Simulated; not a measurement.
`I[SiH]1C[SiH2]1` + H₂S → `S[SiH]1C[SiH2]1` + HI at 298.15 K and 1 bar (ligand exchange at the Si–I bond).

Calculated with an electronic-structure code (gas phase, PBE0-D4/def2-TZVP geometries, no zero-point term in ΔE). CCSD(T)/CBS adds triple-zeta CCSD(T) − MP2 to the extrapolated MP2 energy (def2 sets, frozen cores). This one scheme is used for every species. Elements past krypton have def2 core potentials. For I outer-core shells are correlated without core-valence functions, which leaves a few kJ/mol of doubt a bond. Each species was taken in one conformer, which may not be the lowest.

| species | CCSD(T)/CBS energy (Eh) | H − E (kJ/mol) | S (J/(mol·K)) |
| --- | --- | --- | --- |
| `I[SiH]1C[SiH2]1` | -916.65861 | 156.4 | 349.3 |
| H₂S | -398.97279 | 49.9 | 205.7 |
| `S[SiH]1C[SiH2]1` | -1017.58297 | 180.7 | 339.9 |
| HI | -298.03592 | 22.7 | 206.5 |

H − E and S are ideal-gas, rigid-rotor, harmonic terms from PBE0-D4/def2-TZVP, for one conformer and one mirror image of each species. 1 Eh = 2625.50 kJ/mol, R = 8.31446 J/(mol·K).

By hand: ΔE, ΔH, ΔS and ΔG.

ΔE = (-1017.58297) + (-298.03592) − (-916.65861) − (-398.97279) = 0.01251 Eh = 32.8 kJ/mol. Δ(H − E) = 180.7 + 22.7 − 156.4 − 49.9 = -2.9, so ΔH = 29.9 kJ/mol. ΔS = 339.9 + 206.5 − 349.3 − 205.7 = -8.6 J/(mol·K). ΔG = 29.9 − 298.15 × (-8.6)/1000 = 32.5 kJ/mol.

By hand: the equilibrium constant, and the temperature at which ΔG would vanish if ΔH and ΔS stayed fixed.

log₁₀ K = −ΔG/(RT ln 10) = -5.7. ΔH and −TΔS have one sign here, so there is no such temperature.

The number of gas molecules stays the same, so ΔS is small and ΔH decides. A doubt of 5 kJ/mol in ΔE shifts log₁₀ K by 0.9 here. Other conformers and mirror images would add mixing entropy, several J/(mol·K) or more a flexible species. These are equilibria of isolated gas molecules and say nothing of rates. Largest T1 diagnostic: 0.012 (customary marks: 0.02 for closed shells, 0.045 for open ones).

ΔS is within the doubt of such terms, so its sign, and with it that verdict, could turn.

Wall-clock times of runs on species here (2 to 10 atoms): PBE0-D4/def2-TZVP relaxation (4 runs), 0.6 to 40 s each; PBE0-D4/def2-TZVP vibrational analysis (4 runs), 2.9 s to 2.7 min each. They ran on 2 to 4 threads of AMD EPYC 7B13 or Arm Neoverse V2 (where recorded). Some hosts were shared, so the times are rough. The program was a development build.
